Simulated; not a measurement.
**Energy profile**

The step: CH₇NSi ([CH3][SiH2][NH2]) + CH₄ → C₂H₈Si (C[SiH2]C) + NH₃; bonds formed: Si1–C7, N2–H6; bonds broken: Si1–N2, H6–C7 (atoms numbered as in the saddle structure below).

Si1  (-0.228, -0.449, -0.790)
N2  (0.300, -1.535, 0.653)
H3  (0.150, -1.490, -1.834)
H4  (-1.681, -0.340, -1.080)
C5  (0.993, 0.923, -1.152)
H6  (-0.091, -0.593, 1.194)
C7  (-0.902, 0.767, 1.138)
H8  (1.283, -1.785, 0.685)
H9  (-0.268, -2.362, 0.798)
H10  (1.713, 1.008, -0.333)
H11  (0.483, 1.886, -1.220)
H12  (1.539, 0.738, -2.079)
H13  (-1.843, 0.430, 1.592)
H14  (-0.285, 1.198, 1.941)
H15  (-1.163, 1.606, 0.486)
(Å)

Electronic energies by CCSD(T) at an estimated basis limit (MP2 extrapolated from triple and quadruple zeta, plus CCSD(T) − MP2 in triple zeta), on PBE0-D4/def2-TZVP structures; C2H11NSi, singlet; no counterpoise correction. Program: an electronic-structure code. Basis: def2-TZVPP and def2-QZVPP. Cores are frozen in the correlated methods. Extrapolation: Hartree–Fock as exp(−7.88 √X), correlation as X^−2.97.

**Question.** Give the profile in kcal/mol, counted from the separated reactants. (An estimate is asked for; the value comes from the calculation.)

**Answer.** By the calculation:
```
                                                                                                                                     point  kcal/mol
separated: CH7NSi (linked as [CH3][SiH2][NH2]; Si1, N2, H3, H4, C5, H8, H9, H10, H11, H12; singlet) + CH4 (H6, C7, H13, H14, H15; singlet)      0.00
                                                                                                                           start structure     -1.23
                                                                                                                                    saddle     64.98
                                                                                                                             end structure     10.12
separated: C2H8Si (linked as [CH3][SiH2][CH3]; Si1, H3, H4, C5, C7, H10, H11, H12, H13, H14, H15; singlet) + NH3 (N2, H6, H8, H9; singlet)     12.53
```

T1 diagnostic: at most 0.010.

For scale, one of the runs: CCSD(T)/def2-TZVPP, 289 basis functions, launched by `dft run in.yaml --threads 8 --pin off --events-out ev --progress --plain --max-ram 19148MiB`. Hardware: 8 CPU threads of a Oxide Virtual Turin-like, shared host. Wall time 59 s; peak host memory 9 GiB.
